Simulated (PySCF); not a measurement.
C₂H₂O₄, SMILES O=C(O)C(=O)O (connectivity only; charge and spin as stated), charge -1, multiplicity 2. Coordinates come from a TPSSh-D3(BJ)/def2-SVPD optimisation. The multiplicity is an assumed one; other spin states were not compared. The values are those of a single conformer.

Level of theory: PySCF 2.14.0 with TPSSh-D3(BJ)/def2-SVPD.

Harmonic wavenumbers (cm⁻¹): 135, 245, 374, 416, 434, 500, 550, 573, 600, 767, 993, 1179, 1253, 1322, 1550, 1762, 3762, 3762. Rotational constants (GHz): 5.949, 3.425, 2.174; symmetry number 2.

Question: Work out the zero-point energy and the ideal-gas rigid-rotor harmonic-oscillator thermochemistry at 298.15 K and 1 atm.

Answer: ZPE = ½ Σ hcν = ½ × 20176 cm⁻¹ = 120.68 kJ/mol. H − E(el) = 138.46 kJ/mol. Entropy in J/(mol K): translation 164.87, rotation 104.64, vibration 42.08, spin 5.76, total 317.36. G − E(el) = 43.84 kJ/mol. Cp = 92.96 J/(mol K). Modes under 150 cm⁻¹ make the vibrational entropy uncertain.
